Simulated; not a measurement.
Input (r2SCANh/def2-TZVPD):

Input:
```yaml
crystal:
  periodic: [false, false, false]
  atoms:
    - {symbol: Ge, position_ang: [0.00319734, -0.00156777, 0.93712718]}
    - {symbol: I, position_ang: [1.07271615, -1.87185257, -0.28970187]}
    - {symbol: I, position_ang: [-1.07464661, 1.87279915, -0.27611076]}
basis:
  gaussian:
    orbitals: def2-TZVPD
hamiltonian:
  xc: {name: r2SCANh}
total_charge: 1
magnetization: {spin_polarized: true, initial_magnetization: 1}
output: {forces: true}
```

Output:

```
Functional definition: r2SCANh
integrals: 0.12 GiB planned
1240 factors; their error is unknown
mean field: 1.47 GiB planned
mean field evaluation 1: about -72717.4598 eV, gradient 1.7e1 eV
mean field evaluation 2: about -72715.3547 eV, gradient 2.7e1 eV
mean field evaluation 4: about -72718.7417 eV, gradient 8.8e-1 eV
mean field evaluation 8: about -72718.7484 eV, gradient 1.1e-1 eV
mean field evaluation 16: about -72719.0168 eV, gradient 7.3e-4 eV
mean field evaluation 32: about -72717.9670 eV, gradient 9.6e-1 eV
mean field -72719.01678299 eV, -2672.3745760548 hartree, gradient 4.8e-5 eV, S^2 0.763051; 3 other end points of the search recorded, 0 dependent functions left out
the calculation of the forces begins
reference -72719.01679511 eV, -2672.3745765002 hartree; 41, 40 occupied and 131, 132 virtual orbitals, 1240 factors
Total energy: -72719.01679511 eV, -2672.3745765002 hartree
Atom 0 at     0.003197    -0.001568     0.937127 Å, force    -0.001527     0.000749    -0.447534 eV/Å
Atom 1 at     1.072716    -1.871853    -0.289702 Å, force    -0.181668     0.317757     0.224922 eV/Å
Atom 2 at    -1.074647     1.872799    -0.276111 Å, force     0.183195    -0.318506     0.222612 eV/Å
Dipole moment:     0.000779    -0.000382     0.228278 e Å
```
